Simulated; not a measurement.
Consider the substitution at a C–Al bond: `C[CH2][AlH][CH3]` + `C=C(O)Cl` → `C=C(Cl)OCC` + `[CH3][AlH2]`.

Isolated molecules relaxed with PBE0-D4/def2-TZVP; ΔE leaves out vibrations. CCSD(T)/CBS is the MP2 limit (def2-TZVPP, def2-QZVPP) plus CCSD(T) − MP2 in def2-TZVPP, frozen cores. This one scheme is used for every species. One conformer a species, not always the lowest.

```csv
species,SCS-MP2/def2-QZVPP energy (Eh)
`C[CH2][AlH][CH3]`,-361.50089
`C=C(O)Cl`,-612.71142
`C=C(Cl)OCC`,-691.17374
`[CH3][AlH2]`,-283.01818
```

Work out ΔE.

ΔE = (-691.17374) + (-283.01818) − (-361.50089) − (-612.71142) = 0.02039 Eh = +53.5 kJ/mol. CCSD(T)/CBS gives +55.3 kJ/mol.

Largest T1 diagnostic among the species: 0.011.

In def2-TZVPP, CCSD(T) changes the Hartree–Fock value by +11.8 kJ/mol (the triples alone add −0.2 kJ/mol) and MP2 changes it by +17.1 kJ/mol.

Wall-clock time of a run on species here: CCSD(T)/def2-QZVPP single point, 6.2 min. It ran on 2 threads (processor not recorded). Development build of the program.
